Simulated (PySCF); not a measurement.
All of these have the formula C7H4NOP. Computed, not measured: TDDFT CAM-B3LYP/def2-SVPD, vertical, gas phase, core orbitals frozen in the response (PySCF 2.14.0, density-fitted response routines). Geometries: GFN2-xTB; one conformer of each isolated species. Triplets are in the Tamm–Dancoff approximation.

A. `N#Cc1ccc(C=O)pc1`
B. `C#Cc1cncpc1C=O`
C. `C#CC1=C(C#N)OC(C)=P1`

Lowest singlet levels (six at most, fewer where fewer were computed) with oscillator strengths:

1. 377 nm (f 0.002); 364 nm (f 0.003); 314 nm (f 0.000); 312 nm (f 0.104); 266 nm (f 0.009); 251 nm (f 0.004); T1 2.75 eV
2. 362 nm (f 0.001); 294 nm (f 0.082); 277 nm (f 0.007); 270 nm (f 0.098); 241 nm (f 0.004); 219 nm (f 0.699); T1 2.74 eV
3. 262 nm (f 0.167); 247 nm (f 0.036); 244 nm (f 0.000); 229 nm (f 0.304); 215 nm (f 0.001); 211 nm (f 0.198); T1 2.94 eV

Problem. Match each spectrum to its molecule.

Solution. 1 = B, 2 = A, 3 = C.
- A: S1 at 3.42 eV, HOMO-1→LUMO (84%), HOMO-1→LUMO+2 (9%); Löwdin shares by element: HOMO carbon 44% or more, phosphorus 25% (atoms not listed hold the other 31%); LUMO carbon 26% or more, phosphorus 19%, oxygen 12% (atoms not listed hold the other 43%); HOMO -9.18 and LUMO -2.28 eV; point group Cs.
- B: S1 at 3.29 eV, HOMO-2→LUMO (73%), HOMO-1→LUMO (17%); Löwdin shares by element: HOMO carbon 47% or more, phosphorus 19% (atoms not listed hold the other 34%); LUMO carbon 31% or more, phosphorus 19%, oxygen 14% (atoms not listed hold the other 36%); HOMO -8.78 and LUMO -2.09 eV; point group Cs, 1 of its 6 listed states under f = 0.0005.
- C: S1 at 4.73 eV, HOMO→LUMO (90%); Löwdin shares by element: HOMO carbon 40% or more, phosphorus 14%, nitrogen 10% (atoms not listed hold the other 35%); LUMO carbon 33% or more, nitrogen 13%, oxygen 11% (atoms not listed hold the other 43%); HOMO -8.41 and LUMO -1.06 eV.
A and B have S1 within 0.13 eV of each other; their strongest listed levels stand at 5.66 eV (f 0.699) and 3.97 eV (f 0.104).

Time and hardware: 3 timed runs behind this (TDDFT CAM-B3LYP/def2-SVPD; inputs of 14 atoms) took 49 s to 2.5 min of wall time each, on one thread of Arm Neoverse V1 or Arm Neoverse V2 (where recorded). Some hosts were shared with other jobs.
